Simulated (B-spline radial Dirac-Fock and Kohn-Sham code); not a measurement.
# Magnetic form factor of the 5d shell of Hs³⁶⁺

System: hassium as Hs³⁶⁺ in the configuration [Xe] 4f14 5d4 (predicted ground configuration).

The computed values come from a radial B-spline solver: relativistic Hartree-Fock (Dirac-Fock) wave functions, averaged over the configuration. ⟨j_K⟩ is the integral of the 5d radial density with the spherical Bessel function j_K(4πsr), s = sin θ/λ.

```
s (Å⁻¹)     ⟨j0⟩    ⟨j2⟩    ⟨j4⟩
      0   1.0000  0.0000  0.0000
   0.04   0.9959  0.0016  0.0000
   0.05   0.9936  0.0026  0.0000
   0.06   0.9907  0.0037  0.0000
   0.08   0.9836  0.0065  0.0000
   0.09   0.9793  0.0083  0.0000
   0.11   0.9692  0.0123  0.0001
   0.14   0.9505  0.0196  0.0001
   0.17   0.9277  0.0285  0.0003
    0.2   0.9011  0.0388  0.0005
   0.25   0.8491  0.0586  0.0013
    0.3   0.7889  0.0809  0.0025
   0.37   0.6943  0.1145  0.0056
   0.45   0.5773  0.1532  0.0112
   0.55   0.4293  0.1960  0.0222
   0.67   0.2665  0.2316  0.0411
   0.81   0.1173  0.2440  0.0686
   0.99   0.0053  0.2152  0.1045
   1.21  -0.0267  0.1387  0.1327
   1.47   0.0103  0.0477  0.1290
```

Radial moments of the shell: ⟨r²⟩ = 0.3501, ⟨r⁴⟩ = 0.1694, ⟨r⁶⟩ = 0.1030 in powers of bohr.
